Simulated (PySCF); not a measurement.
## Computed properties of B(H)3(AsH3) (AsBH₆), SMILES B.[AsH3] (of its parts, which are bonded in the computed structure), neutral, multiplicity 1

B(H)3(AsH3) (AsBH6), SMILES B.[AsH3] (of its parts, which are bonded in the computed structure), neutral, multiplicity 1. Coordinates come from a PBE0-D3(BJ)/def2-TZVP optimisation. Other conformers were not sampled. All values are computed for the isolated molecule unless a solvent is named; none is compared with measurement here.

**Structure.** The optimised structure has C3v symmetry. All 18 harmonic modes at PBE0-D3(BJ)/def2-TZVP (PySCF) are real, so it is a minimum.

**Vibrations.** The strongest infrared lines (harmonic, unscaled, degenerate partners summed) lie at 2559 cm⁻¹ (200 km/mol, H 89 %, B 11 %), 907 cm⁻¹ (168 km/mol, H 96 %), 1069 cm⁻¹ (90 km/mol, H 85 %, B 15 %). The softest mode is at 187 cm⁻¹ and the zero-point energy is 33.8 kcal/mol.

**Electronic structure.** PBE0/def2-TZVPD (PySCF) places the frontier levels at -8.64 and -0.36 eV, a gap of 8.28 eV, and gives a dipole moment of 3.86 D and a mean polarisability of 53.1 bohr³.

**Excitations.** TDA-CAM-B3LYP/def2-SVPD (PySCF) has S1 at 7.64 eV (162 nm, f = 0.073, bright); the most intense of the 10 singlets computed lies at 8.35 eV (f = 0.12). Strengths of degenerate partners are summed. T1 (TDA) is at 7.11 eV, 0.53 eV under S1. No vertical singlet excitation falls in the visible range (under 3.1 eV).

**NMR.** GIAO shifts at KT2/pcSseg-2 (PySCF) (non-relativistic, atoms alike by connectivity averaged): ¹H from 1.5 to 4.3 ppm against TMS; ¹¹B at -54.1 ppm against BF3.
